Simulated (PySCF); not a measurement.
Gas-phase reaction: SnCl2 + SnBr2 + 2 HCl ⇌ 2 SnHCl + 2 BrCl

Computed with PySCF (xtb for GFN2) and rigid-rotor harmonic-oscillator thermochemistry at 1 bar. † marks an energy on the PBE0/def2-TZVP geometry and frequencies; other levels use their own. CCSD(T) freezes the core. All species are closed-shell singlets. Sn: scalar-relativistic def2 core potential, no spin-orbit coupling. Br: all electrons, no relativistic terms. SnHCl: computed as isolated molecules; such fragments, hydroxides, amides, oligomers or adducts are transient or little studied in the gas. CCSD(T) isn't extrapolated to the basis-set limit.

ωB97X-V/def2-TZVP† gives ΔH°(298 K) = 579 kJ.

What do CCSD(T)/def2-TZVPP†, PBE0/def2-TZVP, GFN2-xTB give?

CCSD(T)/def2-TZVPP†: 591 kJ; PBE0/def2-TZVP: 583 kJ; GFN2-xTB: 443 kJ. For scale, ΔH°(298 K) is 579 kJ at this level, 577 kJ at ωB97M-V/def2-TZVP†, and runs from 443 to 645 kJ over the 18 levels computed.
